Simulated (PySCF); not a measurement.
Ga(F)(OH)2(OH2) (FGaH4O3), SMILES O.[OH][Ga]([OH])[F] (of its parts, which are bonded in the computed structure), neutral, multiplicity 1. Atoms are numbered in the order given.

```xyz
9

Ga     0.1518    -0.1189    -0.1242
F      1.2455     1.2075     0.3295
O      0.6391    -1.7983     0.2430
H      1.4081    -1.8469     0.8252
O     -1.0379     0.2260    -1.4340
H     -1.1244    -0.4682    -2.0980
O     -1.2729     0.6652     1.2098
H     -1.9513     0.8750     0.5401
H     -0.8730     1.5141     1.4664
```
Charge 0, spin multiplicity 1.

Coordinates come from a B3LYP-D3(BJ)/def2-SVP optimisation. One conformer was computed; it need not be the lowest.

These are KT2/pcSseg-1 (PySCF) values and carry that method's errors.

GIAO shieldings, no solvent; atoms listed in one row are averaged. δ = σ(ref) − σ: ¹⁹F against CFCl3 (σ = 127.1 ppm); ¹⁷O against H2O (σ = 330.4 ppm); ¹H against TMS (σ = 31.47 ppm), references at their B3LYP-D3(BJ)/def2-TZVP geometries, non-relativistic.

Computed chemical shifts:
```csv
nucleus,atoms,count,δ (ppm)
¹⁹F,F2,1,-215.7
¹⁷O,O7,1,54.3
¹⁷O,O3,1,29.6
¹⁷O,O5,1,25.6
¹H,H8,1,3.63
¹H,H9,1,3.09
¹H,H6,1,1.34
¹H,H4,1,1.24
```
